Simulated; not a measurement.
Reaction (ligand exchange at a B–C bond): `BCCBO` + `OB[SiH3]` → `BOB[SiH3]` + `CCBO`

Gas-phase electronic energies from the program, PBE0-D4/def2-TZVP geometries. CBS: MP2 limit from def2 TZ/QZ plus the TZ coupled-cluster correction, frozen cores. Each species was taken in one conformer, which may not be the lowest.

| species | CCSD(T)/CBS(def2) energy (Eh) |
| --- | --- |
| `BCCBO` | -205.71076 |
| `OB[SiH3]` | -392.07510 |
| `BOB[SiH3]` | -417.48760 |
| `CCBO` | -180.34035 |

Question: Work out ΔE.

Answer: ΔE = (-417.48760) + (-180.34035) − (-205.71076) − (-392.07510) = -0.04209 Eh = -26.4 kcal/mol.

Largest T1 diagnostic among the species: 0.014.

From PBE to PBE0 (25 % exact exchange), in def2-TZVPP and without D4, ΔE moves by −1.0 kcal/mol. In def2-TZVPP, CCSD(T) changes the Hartree–Fock value by +4.0 kcal/mol (the triples alone add +0.4 kcal/mol) and MP2 changes it by +3.7 kcal/mol.

Wall-clock times of runs on species here: PBE0-D4/def2-TZVP vibrational analysis (3 runs), 57 s to 4 min each. They ran on 2 threads of Arm Neoverse V1 (where recorded). Some shared hosts; development build.
